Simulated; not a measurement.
Polarisability of the uranium ion U6+, [Rn], at imaginary frequency. Method: scalar-relativistic Kohn-Sham, LB94 model potential, spin-unpolarised, spherical densities, finite nucleus; Fermi nuclear charge, rms radius 5.8571 fm; computed with a radial shooting solver on a logarithmic mesh with Libxc functionals. Response by self-consistent Sternheimer equations with the Hartree and adiabatic LDA kernel, the relativistic mass of each level held fixed and spin-orbit coupling left out.

w (hartree)  alpha1(iw) (bohr^3)  alpha2(iw) (bohr^5)
0.00266                    5.028                16.12
0.0143                     5.027                16.11
0.0360                     5.025                16.09
0.0697                     5.016                16.01
0.118                      4.993                15.82
0.186                      4.944                15.41
0.280                      4.841                14.67
0.413                      4.640                13.51
0.605                      4.273                11.93
0.892                      3.661                10.05
1.35                       2.792                7.875
2.12                       1.818                5.376
3.59                      0.9804                2.881
6.94                      0.3976                1.073
17.5                     0.09610               0.2144

Static values: alpha1 = 5.028 bohr^3 (0.7451 angstrom^3; uncoupled 8.484), alpha2 = 16.12 bohr^5, alpha3 = 69.73 bohr^7.

Time and hardware: the run behind this needed 0.71 s of wall time on one thread (processor not recorded).
